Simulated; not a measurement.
`C=C[SiH]([SiH3])Cl` + NH₃ → `C=C[SiH](N)Cl` + SiH₄ at 298.15 K and 1 bar (cleavage of the Si–Si bond).

Isolated molecules relaxed with PBE0-D4/def2-TZVP; ΔE leaves out vibrations. CCSD(T)/CBS is the MP2 limit (def2-TZVPP, def2-QZVPP) plus CCSD(T) − MP2 in def2-TZVPP, frozen cores. This one scheme is used for every species. One conformer a species, not always the lowest.

| species | CCSD(T)/CBS energy (Eh) | H − E (kJ/mol) | S (J/(mol·K)) |
| --- | --- | --- | --- |
| `C=C[SiH]([SiH3])Cl` | -1118.27749 | 229.5 | 383.0 |
| NH₃ | -56.50880 | 100.5 | 192.4 |
| `C=C[SiH](N)Cl` | -883.34911 | 231.0 | 349.0 |
| SiH₄ | -291.46306 | 92.1 | 204.8 |

H − E and S are ideal-gas, rigid-rotor, harmonic terms from PBE0-D4/def2-TZVP, for one conformer and one mirror image of each species. 1 Eh = 2625.50 kJ/mol, R = 8.31446 J/(mol·K).

Problem. By hand: ΔE, ΔH, ΔS and ΔG.

Solution. ΔE = (-883.34911) + (-291.46306) − (-1118.27749) − (-56.50880) = -0.02588 Eh = -67.9 kJ/mol. Δ(H − E) = 231.0 + 92.1 − 229.5 − 100.5 = -6.9, so ΔH = -74.8 kJ/mol. ΔS = 349.0 + 204.8 − 383.0 − 192.4 = -21.6 J/(mol·K). ΔG = -74.8 − 298.15 × (-21.6)/1000 = -68.4 kJ/mol.

Problem. By hand: the equilibrium constant, and the temperature at which ΔG would vanish if ΔH and ΔS stayed fixed.

Solution. log₁₀ K = −ΔG/(RT ln 10) = 12.0. ΔG = 0 at ΔH/ΔS = 3463 K, far beyond where these terms or the molecules hold.

ΔH outweighs TΔS. A doubt of 5 kJ/mol in ΔE shifts log₁₀ K by 0.9 here. Other conformers and mirror images would add mixing entropy, several J/(mol·K) or more a flexible species. These are equilibria of isolated gas molecules and say nothing of rates. Largest T1 diagnostic: 0.012 (customary marks: 0.02 for closed shells, 0.045 for open ones).

Wall times of runs on species here (4 to 12 atoms): PBE0-D4/def2-TZVPP single point (4 runs), 0.45 to 3.5 s each on 2 to 4 threads; PBE0-D4/def2-TZVP relaxation (4 runs), 2 to 34 s each on 2 to 4 threads; MP2/def2-QZVPP single point (2 runs), 21 to 25 s each on 4 threads; PBE0-D4/def2-TZVP vibrational analysis (4 runs), 7.5 s to 2.9 min each on 2 to 4 threads. They ran on AMD EPYC 7R13 or Intel Xeon Platinum 8581C (where recorded). Some hosts were shared, and the program was a development build.
